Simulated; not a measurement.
Ac LIV, 36 electrons, occupied as [Kr].

All-electron calculation, scalar-relativistic Kohn-Sham, PBE, spin-polarised, spherical densities, finite nucleus; Fermi nuclear charge, rms radius 5.6697 fm. Program: a radial shooting solver on a logarithmic mesh with Libxc functionals.

Energy parts (hartree):
total: -23572.2686
kinetic: 27660.7645
electron-nucleus: -55283.4411
Hartree: 4379.3826
exchange-correlation: -328.9746

Orbitals (lengths in bohr, moments of r in powers of bohr; r(max) is where P^2 peaks):
orbital	occ.	eigenvalue (hartree)	<r^2>	r(max)
1s	2	-4037.467	0.0002873	0.008618
2s	2	-831.2957	0.004301	0.05078
2p	6	-715.4436	0.003780	0.04301
3s	2	-282.1730	0.02685	0.1426
3p	6	-249.4416	0.02816	0.1441
3d	10	-220.5809	0.02311	0.1172
4s	2	-133.5961	0.1056	0.3024
4p	6	-121.4477	0.1152	0.3155
4d	0	-109.9795	0.1138	0.3087
5s	0	-77.60290	0.3012	0.5367

The highest occupied level is 4p at -3304.8 eV. For comparison, the ionisation energy in NIST's Atomic Spectra Database is 3264 eV (theoretical). In exact Kohn-Sham theory the highest level is minus the ionisation energy, but local and semilocal functionals leave it too shallow, through self-interaction and a potential that decays too fast; potentials with the right tail come closer.

Beside tabulated values, note that scalar-relativistic runs lack spin-orbit coupling.

Cost: the calculation behind this needed 0.17 s of wall time on one thread (processor not recorded).
